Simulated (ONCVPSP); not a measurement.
Pseudopotential generation for copper: ONCV, PBE, scalar-relativistic.

ONCVPSP 4.0.1 was run on this input:

```
# ATOM AND REFERENCE CONFIGURATION
# atsym  z   nc   nv     iexc    psfile
  Cu 29.00    5    2        4      upf
#
#   n    l    f
    1    0    2.00
    2    0    2.00
    2    1    6.00
    3    0    2.00
    3    1    6.00
    3    2   10.00
    4    0    1.00
#
# PSEUDOPOTENTIAL AND OPTIMIZATION
# lmax
    2
#
#   l,   rc,      ep,       ncon, nbas, qcut
    0    2.35    0.00    4    9    3.50
    1    2.00    0.18    5    9    4.50
    2    0.85    0.00    4    9   16.00
#
# LOCAL POTENTIAL
# lloc, lpopt,  rc(5),   dvloc0
    4    4    0.75    0.00
#
# VANDERBILT-KLEINMAN-BYLANDER PROJECTORs
# l, nproj, debl
    0    2    3.50
    1    3    3.70
    2    2    0.50
#
# MODEL CORE CHARGE
# icmod, fcfact, rcfact
    0    0.00    0.00
#
# LOG DERIVATIVE ANALYSIS
# epsh1, epsh2, depsh
   -2.00    5.00    0.02
#
# OUTPUT GRID
# rlmax, drl
    6.00    0.01
#
# TEST CONFIGURATIONS
# ncnf
    4
# nvcnf
#   n    l    f
    2
    3    2   10.00
    4    0    0.00
#
    2
    3    2    9.00
    4    0    0.00
#
    2
    3    2    8.00
    4    0    0.00
#
    3
    3    2    9.00
    4    0    1.00
    4    1    1.00
#
```

Command:

```bash
oncvpsp.x < Cu.dat > Cu.out
```

The program printed (shortened: citation, most of the input echo, consistency checks and plot data are left out):

```
ONCVPSP  (Optimized Norm-Conservinng Vanderbilt PSeudopotential)
scalar-relativistic version 4.0.1

#   n    l    f        energy (Ha)
    1    0    2.00    -3.2527452E+02
    2    0    2.00    -3.9045224E+01
    2    1    6.00    -3.3698282E+01
    3    0    2.00    -4.2152924E+00
    3    1    6.00    -2.6512387E+00
    3    2   10.00    -1.8516466E-01
    4    0    1.00    -1.6941097E-01

Reference configufation results
  iterations    31
  all-electron total energy (Ha)   -1.65484922D+03

Begin loop to  construct optimized pseudo wave functions
and semi-local pseudopoentials for all angular momenta

   Wellstate for l =  0  n =  7
     eigenvalue =   3.3306
     asymptotic potential =   3.8306
     half-point radius =  4.3761

Calculating optimized projector #   1

 for l=   0

    Fraction of norm inside rc  0.366533
    Optimizing pswf for qcut=   3.50 a_B^-1,  ecut=   6.12 Ha
    Residual kinetic energy error=  9.11D-05 Ha

    Energy error per electron        Cutoff
         Ha          eV             Ha
         0.01000     0.27211        2.61
         0.00100     0.02721        4.52
         0.00010     0.00272        6.05
         0.00001     0.00027       33.95

Calculating optimized projector #   2

 for l=   0

    Fraction of norm inside rc  0.142709
    Optimizing pswf for qcut=   3.50 a_B^-1,  ecut=   6.12 Ha
    Residual kinetic energy error=  2.78D-02 Ha

    Energy error per electron        Cutoff
         Ha          eV             Ha
         0.01000     0.27211        7.42
         0.00100     0.02721       29.35
         0.00010     0.00272       53.43
         0.00001     0.00027       60.20

   Wellstate for l =  1  n =  4
     eigenvalue =   0.1800
     asymptotic potential =   0.6800
     half-point radius =  3.5867

   Wellstate for l =  1  n =  6
     eigenvalue =   3.8800
     asymptotic potential =   4.3800
     half-point radius =  3.2722

   Wellstate for l =  1  n =  8
     eigenvalue =   7.5800
     asymptotic potential =   8.0800
     half-point radius =  3.6587

Calculating optimized projector #   1

 for l=   1

    Fraction of norm inside rc  0.233366
    Optimizing pswf for qcut=   4.51 a_B^-1,  ecut=  10.16 Ha
    Residual kinetic energy error=  2.58D-04 Ha

    Energy error per electron        Cutoff
         Ha          eV             Ha
         0.01000     0.27211        1.63
         0.00100     0.02721        4.42
         0.00010     0.00272       35.87
         0.00001     0.00027       62.97

Calculating optimized projector #   2

 for l=   1

    Fraction of norm inside rc  0.149092
    Optimizing pswf for qcut=   4.51 a_B^-1,  ecut=  10.16 Ha
    Residual kinetic energy error=  2.74D-02 Ha

    Energy error per electron        Cutoff
         Ha          eV             Ha
         0.01000     0.27211       30.86
         0.00100     0.02721       78.25
         0.00010     0.00272       87.34
         0.00001     0.00027       97.68

Calculating optimized projector #   3

 for l=   1

    Fraction of norm inside rc  0.106117
    Optimizing pswf for qcut=   4.51 a_B^-1,  ecut=  10.16 Ha
    Residual kinetic energy error=  1.96D-01 Ha

    Energy error per electron        Cutoff
         Ha          eV             Ha
         0.01000     0.27211       56.20
         0.00100     0.02721       98.28
         0.00010     0.00272      108.57
         0.00001     0.00027      118.58

   Wellstate for l =  2  n =  4
     eigenvalue =   0.3148
     asymptotic potential =   0.8148
     half-point radius =  6.9210

Calculating optimized projector #   1

 for l=   2

    Fraction of norm inside rc  0.491500
    Optimizing pswf for qcut=  16.00 a_B^-1,  ecut= 128.04 Ha
    Residual kinetic energy error=  9.18D-05 Ha

    Energy error per electron        Cutoff
         Ha          eV             Ha
         0.01000     0.27211       93.09
         0.00100     0.02721      110.75
         0.00010     0.00272      127.27

Calculating optimized projector #   2

 for l=   2

    Fraction of norm inside rc  0.033293
    Optimizing pswf for qcut=  16.00 a_B^-1,  ecut= 128.04 Ha
    Residual kinetic energy error=  5.26D-06 Ha

    Energy error per electron        Cutoff
         Ha          eV             Ha
         0.01000     0.27211       67.86
         0.00100     0.02721       91.92
         0.00010     0.00272      110.09
         0.00001     0.00027      124.02

Construct Vanderbilt / Kleinmman-Bylander projectors

B matrix Hermiticity error, ll=   0
   1   2    9.5967E-05

  Orthonormal projector coefficients  1.0758E+01  9.8892E-01

B matrix Hermiticity error, ll=   1
   1   2   -1.7703E-04
   1   3   -1.3318E-04
   2   3   -2.2530E-04

  Orthonormal projector coefficients  9.5018E+01  8.8182E+00  1.2512E+00

B matrix Hermiticity error, ll=   2
   1   2    3.8407E-05

  Orthonormal projector coefficients -2.2690E+01 -6.5726E+00

Pseudoatom total energy  -49.520459

Diagnostic tests using Vanderbilt-Kleinman-Bylander pseudopotentials
  1 or more projectors used as specified by nproj input data

   l    rcore       rmatch      e in        delta e   norm test  slope test

   0   2.3592822   2.4309151  -0.1694110  -0.0000005   1.0000159   1.0000288
   0   2.3592822   2.4309151   3.3305890   0.0000511   1.0001178   1.0001178

   1   2.0074023   2.0683513   0.1800000   0.0000029   1.0000786   1.0000786
   1   2.0074023   2.0683513   3.8800000   0.0000368   1.0002330   1.0002330
   1   2.0074023   2.0683513   7.5800000   0.0001201   1.0009784   1.0009784

   2   0.8533421   0.8792514  -0.1851647   0.0000095   1.0001493   1.0001341
   2   0.8533421   0.8792514   0.3148353  -0.0000027   1.0003106   1.0003106

 Testing for bound ghosts
   n   l    E NL Schr. Eq   E Basis Diag.   E Cutoff

       0                       -1.597790     62.36  WARNING - GHOST(-)
   1   0       -0.169411       -0.164747     62.36

   2   1       -0.025627        0.039356    123.45

   3   2       -0.185155       -0.131969    607.79

 Testing for highly-localized positive-energy ghosts
       l    <radius>/rc     E Basis Diag.   E Cutoff

       1        0.295343        7.851835    123.45  WARNING - GHOST(+)

       1        0.413020       42.924494    123.45  WARNING - GHOST(+)

       1        0.964824       77.948434    123.45  WARNING - GHOST(+)

       1        0.627647      143.426245    123.45  WARNING - GHOST(+)

Test configuration 0

   n   l     f        eae           eps        diff
   1   0  2.0000 -325.27451999
   2   0  2.0000  -39.04522397
   2   1  6.0000  -33.69828223
   3   0  2.0000   -4.21529237
   3   1  6.0000   -2.65123870
   3   2 10.0000   -0.18516466   -0.18515512    9.55D-06
   4   0  1.0000   -0.16941097   -0.16941145   -4.78D-07

    Total energies and differences
      AE_ref= -1.65484922D+03  AE_tst= -1.65484922D+03  dif=  0.00D+00
      PS_ref= -4.95204591D+01  PS_tst= -4.95204591D+01  dif=  1.85D-13
      PSP excitation error= -1.85D-13

Test configuration 1

   n   l     f        eae           eps        diff
   1   0  2.0000 -325.59186900
   2   0  2.0000  -39.35290449
   2   1  6.0000  -34.00678728
   3   0  2.0000   -4.53200588
   3   1  6.0000   -2.96913099
   3   2 10.0000   -0.50194273   -0.50004697    1.90D-03

    Total energies and differences
      AE_ref= -1.65484922D+03  AE_tst= -1.65454971D+03  dif=  3.00D-01
      PS_ref= -4.95204591D+01  PS_tst= -4.92210042D+01  dif=  2.99D-01
      PSP excitation error=  5.82D-05

Test configuration 2

   n   l     f        eae           eps        diff
   1   0  2.0000 -326.21755518
   2   0  2.0000  -39.99094519
   2   1  6.0000  -34.64342349
   3   0  2.0000   -5.15541721
   3   1  6.0000   -3.58743895
   3   2  9.0000   -1.08881248   -1.08857980    2.33D-04

    Total energies and differences
      AE_ref= -1.65484922D+03  AE_tst= -1.65376575D+03  dif=  1.08D+00
      PS_ref= -4.95204591D+01  PS_tst= -4.84386846D+01  dif=  1.08D+00
      PSP excitation error=  1.69D-03

Test configuration 3

psatom: WARNING lschvkbb convergence error n,l,iter=   3   2   3
ea(ii),et,emin,emax -1.851551E-01 -2.036706E-01 -2.036706E-01 -2.036706E-01
run_config: WARNING for fully non-local PS atom, stg. 1
 WARNING no output for configuration 4

Test configuration 4

   n   l     f        eae           eps        diff
   1   0  2.0000 -325.54362791
   2   0  2.0000  -39.33152064
   2   1  6.0000  -33.98272063
   3   0  2.0000   -4.48747822
   3   1  6.0000   -2.91886881
   3   2  9.0000   -0.42582113   -0.43155403   -5.73D-03
   4   0  1.0000   -0.26246924   -0.26186387    6.05D-04
   4   1  1.0000   -0.07749911   -0.07706069    4.38D-04

    Total energies and differences
      AE_ref= -1.65484922D+03  AE_tst= -1.65459886D+03  dif=  2.50D-01
      PS_ref= -4.95204591D+01  PS_tst= -4.92679481D+01  dif=  2.53D-01
      PSP excitation error= -2.14D-03
```

Note: ghosts flagged at negative energy: s at -43.5 eV; GHOST(+) flagged for p at 213.7 eV. A true bound ghost makes a file unfit for plane-wave use.

The run took about 11 s on one core of a shared server CPU.
